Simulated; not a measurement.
Values are calculated unless marked as measured or tabulated.
All-electron atom: the mendelevium ion Md36+ in [Kr] 4d10 4f14 5s2 5p3.

Code: a radial shooting solver on a logarithmic mesh with Libxc functionals. Model: scalar-relativistic Kohn-Sham, BLYP, spin-polarised, spherical densities, finite nucleus; open shells are filled with parallel spins first (spin-orbit coupling, left out, can overturn this in heavy ions); Fermi nuclear charge, rms radius 5.89 fm (estimated from 0.836 A^(1/3) + 0.57 fm).

Energy parts (hartree):
total: -34990.3694
kinetic: 43126.1787
electron-nucleus: -87437.9303
Hartree: 9835.5500
exchange-correlation: -514.1677

Orbitals (lengths in bohr, moments of r in powers of bohr; <r^-3> diverges for s and p1/2; r(max) is where P^2 peaks):
| orbital | occ. | eigenvalue (hartree) | r(max) | <r^-3> |
|---|---|---|---|---|
| 1s up | 1 | -5417.563 | 0.006776 | - |
| 1s down | 1 | -5417.514 | 0.006776 | - |
| 2s up | 1 | -1086.388 | 0.04154 | - |
| 2s down | 1 | -1086.361 | 0.04154 | - |
| 2p up | 3 | -877.9567 | 0.03659 | 71510 |
| 2p down | 3 | -877.9181 | 0.03659 | 71510 |
| 3s up | 1 | -313.6306 | 0.1183 | - |
| 3s down | 1 | -313.5993 | 0.1183 | - |
| 3p up | 3 | -256.8978 | 0.1235 | 18080 |
| 3p down | 3 | -256.8644 | 0.1235 | 18080 |
| 3d up | 5 | -214.7634 | 0.1014 | 1828 |
| 3d down | 5 | -214.7310 | 0.1014 | 1828 |
| 4s up | 1 | -113.8464 | 0.2613 | - |
| 4s down | 1 | -113.7927 | 0.2614 | - |
| 4p up | 3 | -95.15885 | 0.2834 | 5115 |
| 4p down | 3 | -95.10079 | 0.2835 | 5117 |
| 4d up | 5 | -78.96167 | 0.2848 | 485.3 |
| 4d down | 5 | -78.89660 | 0.2848 | 486.0 |
| 4f up | 7 | -62.88777 | 0.2412 | 114.5 |
| 4f down | 7 | -62.82293 | 0.2412 | 114.8 |
| 5s up | 1 | -54.79734 | 0.5134 | - |
| 5s down | 1 | -54.50312 | 0.5122 | - |
| 5p up | 3 | -47.85535 | 0.5632 | 1718 |
| 5p down | 0 | -47.53967 | 0.5623 | 1722 |
| 5d up | 0 | -41.26574 | 0.6002 | 162.4 |
| 5d down | 0 | -40.96170 | 0.5997 | 161.8 |
| 6s up | 0 | -32.52227 | 0.8822 | - |
| 6s down | 0 | -32.49351 | 0.8877 | - |

The highest occupied level is 5p up at -1302.2 eV. Spin moment in Bohr magnetons: 3. The density falls to 0.001 e/bohr^3 at r = 1.26 bohr. Summed over all electrons, <r^2> = 5.208 bohr^2, which gives a Langevin (diamagnetic) susceptibility term of -4.12 x 10^-6 cm^3/mol.

The calculation behind this needed 0.28 s of wall time on one thread (processor not recorded).
